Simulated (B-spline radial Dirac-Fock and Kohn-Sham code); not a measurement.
## K-line shifts caused by a second vacancy in At⁷⁺

System: astatine as At⁷⁺ in the configuration [Xe] 4f14 5d10.

These are calculated numbers from a B-spline atomic structure program; the model is ΔSCF Dirac-Fock with Breit, self-energy and vacuum polarisation, finite nucleus, configuration average. Each two-hole energy is an average over J within one jj subconfiguration, not an observable level; in light atoms, where LS coupling holds, the j-resolved values are not observed lines, and for a K spectator the Kα1 hypersatellite is nearly forbidden. The model has no electron correlation.

Lines without a spectator: Kα2 (K-L2) 78943.2 eV, Kα1 (K-L3) 81513.3 eV, Kβ3 (K-M2) 91719.7 eV, Kβ1 (K-M3) 92304.8 eV. Shifts in eV with one spectator hole (a dash: not computed, or left out as unreliable):

```csv
spectator hole,Kα2,Kα1,Kβ3,Kβ1
K (1s),+1221.9,+1348.6,+1592.1,+1622.2
L2 (2p1/2),+165.5,+232.8,–,+417.7
L3 (2p3/2),+106.1,+123.7,+282.4,–
M2 (3p1/2),–,+38.9,+69.2,+82.6
M3 (3p3/2),+17.35,–,+52.4,+54.3
M4 (3d3/2),+5.43,+2.40,–,–
M5 (3d5/2),-0.69,+4.35,–,–
```
